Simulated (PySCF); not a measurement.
Radial density of Fm⁶⁵⁺ (fermium, charge +65)

UHF, [Ar] 3d10 4s2 4p5, 2P determinant. Calculation: PySCF 2.14, in an uncontracted even-tempered set (17 s from 11 bohr⁻², ratio 2.5; 14 p from 14 bohr⁻², ratio 2.5; 7 d from 25 bohr⁻², ratio 2.5; 4 f from 69 bohr⁻², ratio 2.7; 4 g from 100 bohr⁻², ratio 2.7); scalar relativity by spin-free X2C-1e.

```tsv
r (bohr)	4πr²ρ (e/bohr)	4πr²(ρα − ρβ)
0.0162	129.6	0.8436
0.0273	180.1	1.1823
0.0459	181.7	0.1602
0.0772	149.6	1.2658
0.130	154.6	0.8116
0.218	52.35	3.6022
0.367	15.92	2.4330
0.618	0.1196	0.0174
```

Densities and radii are taken from the X2C orbitals without a picture-change correction, which distorts them close to the nucleus.

Spin-orbit coupling, absent here, splits the open shell strongly.
